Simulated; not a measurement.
Total energies of Ag(CO)(SeMe) (C₂H₃AgOSe) from the program at r2SCAN-D4/def2-TZVP, gas phase (1 Eh = 27.2114 eV = 2625.5 kJ/mol). The reference geometry is relaxed at PBE-D4/def2-SVP.

Cartesian coordinates in Å:
```
Ag -0.827 -1.054 -0.776
C -2.704 -1.752 -0.708
O -3.786 -2.130 -0.644
Se 1.444 -0.243 -0.901
C 1.450 1.103 0.557
H 0.709 1.901 0.365
H 2.463 1.547 0.570
H 1.251 0.629 1.536
```

```
                 state                    geometry  energy (Eh)
      charge 0 singlet                   reference  -2701.84418
      charge 1 doublet                   reference  -2701.56320
      charge 0 triplet  relaxed at PBE-D4/def2-SVP  -2701.75625
free Ag atom (doublet)                           –   -147.01662
 free C atom (triplet)                           –    -37.83292
 free O atom (triplet)                           –    -75.05861
free Se atom (triplet)                           –  -2401.47526
 free H atom (doublet)                           –     -0.49993
```

In the def2 sets Ag takes a core potential; there is no spin–orbit coupling.

Task: Work out the vertical ionisation energy to the doublet.

Result: E(charge 1 doublet) − E(charge 0 singlet) = -2701.56320 − (-2701.84418) = 0.28098 Eh = 7.65 eV. For comparison, −ε of the highest occupied level is 5.01 eV at this level, 2.64 eV less.

Task: Which of the charge 0 states is lowest, and how far above it are the others?

Result: The singlet. triplet: -2701.75625 − (-2701.84418) = 0.08793 Eh = 230.9 kJ/mol.

Task: What is the binding energy per atom against free atoms?

Result: Atoms: 1 × (-147.01662) + 2 × (-37.83292) + 1 × (-75.05861) + 1 × (-2401.47526) + 3 × (-0.49993) = -2700.71612 Eh. Binding: -2700.71612 − (-2701.84418) = 1.12806 Eh = 30.70 eV, or 3.84 eV for each of 8 atoms (no zero-point energy, no counterpoise term).

Cost: 3 timed runs behind this (r2SCAN-D4/def2-TZVP single point; inputs of 8 atoms) took 4.9 to 11 s of wall time each, on 4 threads of Arm Neoverse V1. Launch command: `dft run in.yaml --threads 4 --pin off --events-out ev --progress --plain --max-ram 3916MiB`. The hosts were shared, so the times are rough. The program was a development build.
